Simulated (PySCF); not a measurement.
# Finite-field polarisability of Kr²⁺ (krypton, charge +2)

[Ar] 3d10 4s2 4p4, high-spin 3P determinant. Computed with PySCF 2.14 in aug-cc-pwCVTZ-PP with ECP10MDF, with scalar relativity through the core potential. Frozen: 3s2 3p6 3d10. Energy changes in a uniform field (μhartree):

| axis | F (au) | HF | MP2 | CCSD | CCSD(T) |
| --- | --- | --- | --- | --- | --- |
| x | 0.0052 | -100.747 | -100.052 | -99.799 | -99.803 |
| x | 0.0104 | -403.020 | -400.242 | -399.237 | -399.252 |
| y | 0.0052 | -100.189 | -100.394 | -100.202 | -100.302 |
| y | 0.0104 | -400.818 | -401.639 | -400.871 | -401.270 |

By symmetry the remaining axis equals x.

**Question.** Derive α along x at CCSD(T) from the two fields.

**Answer.** With ΔE = −αF²/2 − γF⁴/24, α = −(16 ΔE(F) − ΔE(2F))/(6F²) = 7.382 bohr³.

**Question.** And the mean polarisability at each level?

**Answer.** The components xx, yy, zz at CCSD(T) are 7.382, 7.418, 7.382, the third axis being equal by symmetry to one of the two computed. Means: HF 7.438, MP2 7.408, CCSD 7.391, CCSD(T) 7.394 bohr³.
